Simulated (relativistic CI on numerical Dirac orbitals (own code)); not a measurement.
**Fm LXXX: computed level list**

Calculated at this level of theory: Dirac-Coulomb-Breit CI, orbitals from a KLI potential per configuration, a model potential for QED, unscaled Slater integrals (own radial code, finite nucleus).

CI space (outside the closed core [Ne]): 3s²3p⁶3d³, 3s²3p⁵3d⁴, 3s3p⁶3d⁴, 3s²3p⁶3d²4s, 3s²3p⁶3d²4p, 3s²3p⁶3d²4d, 3s²3p⁵3d³4s, 3s²3p⁶3d²4f, 3s²3p⁵3d³4p, 3s²3p⁶3d4s4p, 3s3p⁶3d³4s, 3s²3p⁶3d²5s, 3s²3p⁶3d²5p, 3s3p⁶3d³4p, 3s²3p⁶3d4p4d, 3s²3p⁶3d²5d, 3p⁶3d⁴4p, 3s²3p⁶3d²5f, 3s²3p⁶3d²6p, 3s²3p⁶3d²6f, 3p⁶3d⁵, 3p⁵3d⁶, 3p⁵3d⁵4s, 3s²3p⁶3d4s², 3s²3p⁶4s²4p, 3s²3p⁶4s²4d, 3s²3p⁶3d4s4d, 3s²3p⁶4s4p4d, 3s²3p⁶4s4d², 3s²3p⁵3d4s²4d, 3s²3p⁶3d4p², 3s²3p⁶4s4p², 3s²3p⁶4p³, 3s²3p⁶4p²4d, 3s²3p⁵3d4s4p², 3p⁶3d⁴4s, 3p⁵3d⁴4s², 3s3p⁶3d²4s², 3s3p⁶3d4s²4p, 3s3p⁶3d4s²4d. Double excitations out of closed p, d and f shells are left out; levels of such configurations are missing from the list, as are those of other unlisted configurations, and high levels can miss mixing partners. These lack a partner that the ground configuration has and come out too high: 3s²3p⁵3d³4p.

The lowest level is 3s²3p⁶3d³ ²D3/2, with 44 % of that term; Hund's rules for 3s²3p⁶3d³ give ⁴F with J = 3/2, of which the calculation keeps J, while another term leads.

| No. | Configuration | Term | J | E (10³ cm⁻¹) | % | Landé g | Lifetime (s) | jj configuration (%) |
| --- | --- | --- | --- | --- | --- | --- | --- | --- |
| 1 | 3s²3p⁶3d³ | ²D | 3/2 | 0.0 | 44 | 0.751 |  | 3d3/2^3 (100) |
| 2 | 3s²3p⁶3d³ | ⁴F | 5/2 | 2333.6 | 77 | 1.048 | 3.84e-09 | 3d3/2^2 3d5/2 (100) |
| 3 | 3s²3p⁶3d³ | ⁴P | 3/2 | 2405.6 | 38 | 1.131 | 4.93e-09 | 3d3/2^2 3d5/2 (100) |
| 4 | 3s²3p⁶3d³ | ²H | 9/2 | 2429.3 | 51 | 1.005 |  | 3d3/2^2 3d5/2 (100) |
| 5 | 3s²3p⁶3d³ | ²G | 7/2 | 2449.2 | 51 | 1.012 | 7.10e-06 | 3d3/2^2 3d5/2 (100) |
| 6 | 3s²3p⁶3d³ | ⁴P | 1/2 | 2470.6 | 55 | 1.743 | 1.35e-08 | 3d3/2^2 3d5/2 (100) |
| 7 | 3s²3p⁶3d³ | ²D | 5/2 | 2779.1 | 54 | 1.177 | 6.97e-08 | 3d3/2^2 3d5/2 (100) |
| 8 | 3s²3p⁵3d⁴ | ²P° | 3/2 | 3492.7 | 20 | 1.346 | 2.72e-11 | 3p3/2^3 3d3/2^4 (99) |
| 9 | 3s²3p⁶3d³ | ⁴F | 7/2 | 4763.9 | 74 | 1.127 | 2.35e-09 | 3d3/2 3d5/2^2 (100) |
| 10 | 3s²3p⁶3d³ | ⁴F | 9/2 | 4816.6 | 47 | 1.111 | 3.92e-09 | 3d3/2 3d5/2^2 (100) |
| 11 | 3s²3p⁶3d³ | ⁴P | 3/2 | 4897.4 | 40 | 1.070 | 2.20e-09 | 3d3/2 3d5/2^2 (100) |
| 12 | 3s²3p⁶3d³ | ²H | 11/2 | 4916.0 | 100 | 1.067 | 1.08e-08 | 3d3/2 3d5/2^2 (100) |
| 13 | 3s²3p⁶3d³ | ²P | 1/2 | 4931.8 | 55 | 1.550 | 3.22e-09 | 3d3/2 3d5/2^2 (100) |
| 14 | 3s²3p⁶3d³ | ⁴P | 5/2 | 4934.0 | 46 | 1.321 | 3.76e-09 | 3d3/2 3d5/2^2 (100) |
| 15 | 3s²3p⁶3d³ | ²F | 7/2 | 5041.6 | 73 | 1.058 | 8.41e-09 | 3d3/2 3d5/2^2 (100) |
| 16 | 3s²3p⁶3d³ | ²F | 5/2 | 5063.5 | 49 | 1.057 | 6.03e-09 | 3d3/2 3d5/2^2 (100) |
| 17 | 3s²3p⁶3d³ | ²D | 3/2 | 5325.6 | 86 | 0.828 | 5.34e-09 | 3d3/2 3d5/2^2 (100) |
| 18 | 3s²3p⁵3d⁴ | ⁴D° | 5/2 | 5747.6 | 30 | 1.428 | 2.46e-11 | 3p3/2^3 3d3/2^3 3d5/2 (99) |
| 19 | 3s²3p⁵3d⁴ | ⁴P° | 1/2 | 5839.6 | 27 | 1.671 | 1.11e-11 | 3p3/2^3 3d3/2^3 3d5/2 (100) |
| 20 | 3s²3p⁵3d⁴ | ²D° | 3/2 | 5847.6 | 25 | 1.298 | 3.65e-11 | 3p3/2^3 3d3/2^3 3d5/2 (100) |
| 21 | 3s²3p⁵3d⁴ | ⁴F° | 9/2 | 5858.2 | 26 | 1.150 | 3.22e-11 | 3p3/2^3 3d3/2^3 3d5/2 (99) |
| 22 | 3s²3p⁵3d⁴ | ²F° | 7/2 | 5868.5 | 27 | 1.155 | 2.74e-11 | 3p3/2^3 3d3/2^3 3d5/2 (99) |
| 23 | 3s²3p⁵3d⁴ | ²H° | 11/2 | 5886.3 | 31 | 1.114 | 5.50e-11 | 3p3/2^3 3d3/2^3 3d5/2 (100) |
| 24 | 3s²3p⁵3d⁴ | ²F° | 7/2 | 5944.2 | 21 | 1.117 | 2.03e-11 | 3p3/2^3 3d3/2^3 3d5/2 (99) |
| 25 | 3s²3p⁵3d⁴ | ²F° | 5/2 | 6014.1 | 24 | 1.042 | 1.52e-11 | 3p3/2^3 3d3/2^3 3d5/2 (99) |
| 26 | 3s²3p⁵3d⁴ | ⁴D° | 3/2 | 6080.2 | 21 | 1.330 | 1.62e-11 | 3p3/2^3 3d3/2^3 3d5/2 (98) |
| 27 | 3s²3p⁵3d⁴ | ²G° | 9/2 | 6101.1 | 33 | 1.096 | 5.73e-11 | 3p3/2^3 3d3/2^3 3d5/2 (99) |
| 28 | 3s²3p⁵3d⁴ | ⁴D° | 5/2 | 6106.4 | 23 | 1.220 | 3.51e-11 | 3p3/2^3 3d3/2^3 3d5/2 (99) |
| 29 | 3s²3p⁵3d⁴ | ²F° | 7/2 | 6158.5 | 25 | 1.114 | 3.41e-11 | 3p3/2^3 3d3/2^3 3d5/2 (99) |
| 30 | 3s²3p⁵3d⁴ | ⁴D° | 1/2 | 6367.6 | 41 | 0.543 | 2.05e-13 | 3p3/2^3 3d3/2^3 3d5/2 (99) |
| 31 | 3s²3p⁵3d⁴ | ²F° | 5/2 | 6412.1 | 41 | 0.869 | 1.85e-13 | 3p3/2^3 3d3/2^3 3d5/2 (99) |
| 32 | 3s²3p⁵3d⁴ | ²D° | 3/2 | 6489.1 | 40 | 0.824 | 1.67e-13 | 3p3/2^3 3d3/2^3 3d5/2 (99) |
| 33 | 3s²3p⁶3d³ | ²G | 9/2 | 7261.1 | 46 | 1.166 | 2.13e-09 | 3d5/2^3 (100) |
| 34 | 3s²3p⁶3d³ | ²P | 3/2 | 7439.7 | 46 | 1.163 | 2.08e-09 | 3d5/2^3 (100) |
| 35 | 3s²3p⁶3d³ | ²D | 5/2 | 7559.6 | 56 | 1.166 | 1.94e-09 | 3d5/2^3 (100) |
| 36 | 3s²3p⁵3d⁴ | ⁶D° | 7/2 | 8117.7 | 29 | 1.366 | 1.21e-11 | 3p3/2^3 3d3/2^2 3d5/2^2 (99) |
| 37 | 3s²3p⁵3d⁴ | ⁶D° | 9/2 | 8125.2 | 26 | 1.228 | 3.22e-11 | 3p3/2^3 3d3/2^2 3d5/2^2 (99) |
| 38 | 3s²3p⁵3d⁴ | ⁴G° | 11/2 | 8185.2 | 33 | 1.178 | 2.92e-11 | 3p3/2^3 3d3/2^2 3d5/2^2 (100) |
| 39 | 3s²3p⁵3d⁴ | ⁴P° | 1/2 | 8196.0 | 32 | 1.570 | 2.73e-11 | 3p3/2^3 3d3/2^2 3d5/2^2 (100) |
| 40 | 3s²3p⁵3d⁴ | ⁴F° | 3/2 | 8203.2 | 23 | 1.334 | 7.70e-12 | 3p3/2^3 3d3/2^2 3d5/2^2 (100) |
| 41 | 3s²3p⁵3d⁴ | ⁴I° | 13/2 | 8223.4 | 45 | 1.130 | 4.02e-11 | 3p3/2^3 3d3/2^2 3d5/2^2 (100) |
| 42 | 3s²3p⁵3d⁴ | ⁶P° | 5/2 | 8229.6 | 24 | 1.348 | 2.29e-11 | 3p3/2^3 3d3/2^2 3d5/2^2 (99) |
| 43 | 3s²3p⁵3d⁴ | ²K° | 15/2 | 8242.7 | 57 | 1.100 | 2.68e-05 | 3p3/2^3 3d3/2^2 3d5/2^2 (100) |
| 44 | 3s²3p⁵3d⁴ | ⁴G° | 11/2 | 8266.2 | 31 | 1.123 | 6.08e-11 | 3p3/2^3 3d3/2^2 3d5/2^2 (100) |
| 45 | 3s²3p⁵3d⁴ | ⁴F° | 7/2 | 8270.2 | 21 | 1.055 | 6.60e-12 | 3p3/2^3 3d3/2^2 3d5/2^2 (100) |
| 46 | 3s²3p⁵3d⁴ | ²G° | 9/2 | 8294.1 | 29 | 1.149 | 2.34e-11 | 3p3/2^3 3d3/2^2 3d5/2^2 (99) |
| 47 | 3s²3p⁵3d⁴ | ⁴F° | 7/2 | 8314.9 | 26 | 1.233 | 7.69e-12 | 3p3/2^3 3d3/2^2 3d5/2^2 (99) |
| 48 | 3s²3p⁵3d⁴ | ⁴F° | 5/2 | 8339.0 | 22 | 1.077 | 1.03e-11 | 3p3/2^3 3d3/2^2 3d5/2^2 (99) |
| 49 | 3s²3p⁵3d⁴ | ²H° | 9/2 | 8347.8 | 40 | 1.059 | 7.65e-12 | 3p3/2^3 3d3/2^2 3d5/2^2 (99) |
| 50 | 3s²3p⁵3d⁴ | ⁴D° | 5/2 | 8364.2 | 36 | 1.236 | 2.31e-12 | 3p3/2^3 3d3/2^2 3d5/2^2 (99) |
| 51 | 3s²3p⁵3d⁴ | ²I° | 13/2 | 8368.6 | 57 | 1.073 | 4.97e-11 | 3p3/2^3 3d3/2^2 3d5/2^2 (100) |
| 52 | 3s²3p⁵3d⁴ | ⁴P° | 3/2 | 8369.9 | 27 | 1.380 | 4.66e-12 | 3p3/2^3 3d3/2^2 3d5/2^2 (99) |
| 53 | 3s²3p⁵3d⁴ | ⁴D° | 7/2 | 8402.6 | 34 | 1.155 | 2.49e-12 | 3p3/2^3 3d3/2^2 3d5/2^2 (100) |
| 54 | 3s²3p⁵3d⁴ | ²H° | 11/2 | 8407.9 | 56 | 1.079 | 2.25e-12 | 3p3/2^3 3d3/2^2 3d5/2^2 (100) |
| 55 | 3s²3p⁵3d⁴ | ²G° | 9/2 | 8411.5 | 36 | 1.108 | 2.49e-12 | 3p3/2^3 3d3/2^2 3d5/2^2 (99) |
| 56 | 3s²3p⁵3d⁴ | ²F° | 5/2 | 8419.9 | 36 | 1.003 | 3.00e-12 | 3p3/2^3 3d3/2^2 3d5/2^2 (99) |
| 57 | 3s²3p⁵3d⁴ | ²D° | 3/2 | 8469.3 | 36 | 0.887 | 2.45e-12 | 3p3/2^3 3d3/2^2 3d5/2^2 (99) |
| 58 | 3s²3p⁵3d⁴ | ⁴G° | 7/2 | 8549.3 | 26 | 1.122 | 5.44e-13 | 3p3/2^3 3d3/2^2 3d5/2^2 (99) |
| 59 | 3s²3p⁵3d⁴ | ⁴G° | 11/2 | 8558.6 | 46 | 1.135 | 1.06e-12 | 3p3/2^3 3d3/2^2 3d5/2^2 (100) |
| 60 | 3s²3p⁵3d⁴ | ²D° | 3/2 | 8589.7 | 25 | 1.247 | 6.42e-13 | 3p3/2^3 3d3/2^2 3d5/2^2 (99) |
| 61 | 3s²3p⁵3d⁴ | ²H° | 9/2 | 8602.1 | 31 | 1.075 | 6.53e-13 | 3p3/2^3 3d3/2^2 3d5/2^2 (99) |
| 62 | 3s²3p⁵3d⁴ | ²F° | 5/2 | 8631.0 | 36 | 1.104 | 9.41e-13 | 3p3/2^3 3d3/2^2 3d5/2^2 (99) |
| 63 | 3s²3p⁵3d⁴ | ⁴D° | 1/2 | 8639.2 | 55 | 0.720 | 4.59e-12 | 3p3/2^3 3d3/2^2 3d5/2^2 (99) |
| 64 | 3s²3p⁵3d⁴ | ⁴D° | 3/2 | 8670.0 | 26 | 1.010 | 1.60e-12 | 3p3/2^3 3d3/2^2 3d5/2^2 (99) |
| 65 | 3s²3p⁵3d⁴ | ⁴F° | 5/2 | 8672.4 | 29 | 1.127 | 1.33e-12 | 3p3/2^3 3d3/2^2 3d5/2^2 (99) |
| 66 | 3s²3p⁵3d⁴ | ²G° | 7/2 | 8680.7 | 28 | 1.092 | 4.71e-12 | 3p3/2^3 3d3/2^2 3d5/2^2 (99) |
| 67 | 3s²3p⁵3d⁴ | ²H° | 11/2 | 8697.9 | 50 | 1.080 | 8.95e-13 | 3p3/2^3 3d3/2^2 3d5/2^2 (100) |
| 68 | 3s²3p⁵3d⁴ | ⁴F° | 9/2 | 8760.5 | 44 | 1.156 | 1.78e-12 | 3p3/2^3 3d3/2^2 3d5/2^2 (100) |
| 69 | 3s²3p⁵3d⁴ | ⁴D° | 3/2 | 8795.5 | 32 | 1.011 | 1.94e-13 | 3p3/2^3 3d3/2^2 3d5/2^2 (99) |
| 70 | 3s²3p⁵3d⁴ | ²F° | 7/2 | 8818.8 | 29 | 1.071 | 3.87e-13 | 3p3/2^3 3d3/2^2 3d5/2^2 (99) |

Energies count from the lowest computed level; ° marks odd parity; lifetimes are radiative, by E1, M1, E2, M2, E3 decay to levels of this space only; some are left blank where a channel outside the calculation adds to the decay or the decay crosses a small, uncertain gap. Filled j subshells are mostly left out of the jj labels.

The mean weight of the leading LS term, summed over parents, in these 70 levels is 39 %, and that of the leading jj configuration (from the same eigenvectors) 99 %, so jj coupling describes them better and the LS labels are nominal.

At this charge energies of transitions that change n are usually good to better than 1 %, and those within a shell (Δn = 0) to a few per cent.

LS names give the leading component of a level, which can be under half, so a name can repeat, a term be missing and a line seem to break the LS rules.

Timing: the run behind this needed 4.4 s on one thread of Arm Neoverse V1. The host was shared, so the time is rough.
